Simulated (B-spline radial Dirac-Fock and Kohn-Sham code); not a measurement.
Dipole and non-dipole photoemission parameters of Bh⁵⁺ 5d3/2

System: bohrium as Bh⁵⁺ in the configuration [Rn] 5f14 6d2 (predicted ground configuration); threshold 289.6 eV (orbital energy of the model). The computed values come from a B-spline atomic structure program: Dirac-Hartree-Slater photoionisation with a Latter tail; cross sections with all multipoles, angular parameters from the dipole term and its interference with E2.

Input of the calculation (task.json; shells as n, l, electrons):

```json
{"items": [{
  "Z": 107,
  "q": 5,
  "cfg": [[1, 0, 2], [2, 0, 2], [2, 1, 6], [3, 0, 2], [3, 1, 6], [3, 2, 10], [4, 0, 2], [4, 1, 6], [4, 2, 10], [4, 3, 14], [5, 0, 2], [5, 1, 6], [5, 2, 10], [5, 3, 14], [6, 0, 2], [6, 1, 6], [6, 2, 2]],
  "A": 270,
  "rrms": 5.9733,
  "do": "xps",
  "hv": [50.7, 88.9, 100, 112.0, 130.0, 182.0, 200, 233.0, 276.0, 300, 381.0, 459.0, 486.0, 1140.0, 1180.0, 1253.6, 1486.9, 2000, 2030.0, 2330.0, 2984.4, 3290.0, 4680.0, 5480.0, 5560.0, 6620.0, 8290.0, 9251.7, 11600.0]
}]}
```

Launch: `python xray2_run.py task.json out`

```
hν (eV)  σ (kb)       β       γ       δ
    300     222   0.523  -0.008  -0.075
    381       ?       ?       ?       ?
    459    88.4  -0.859   0.183  -0.042
    486    88.3  -0.940   0.051  -0.007
   1140    69.4   0.321   0.232   0.060
   1180    67.2   0.366   0.239   0.054
 1253.6    63.3   0.441   0.245   0.044
 1486.9    52.1   0.630   0.228   0.021
   2000    34.8   0.894   0.121   0.000
   2030    34.0   0.906   0.115   0.000
   2330    27.3   1.004   0.057  -0.002
 2984.4    17.7   1.151  -0.025   0.005
   3290    14.8   1.200  -0.042   0.010
   4680    7.26   1.339  -0.003   0.036
   5480    5.13   1.384   0.075   0.049
   5560    4.97   1.387   0.084   0.050
   6620    3.31   1.424   0.219   0.066
   8290    1.91   1.455   0.463   0.087
 9251.7    1.44   1.464   0.608   0.097
  11600   0.792   1.470   0.958   0.119
```

Problem. Give the values at 381 eV.

Solution. σ = 103 kb, β = 0.036, γ = -0.028, δ = 0.036.
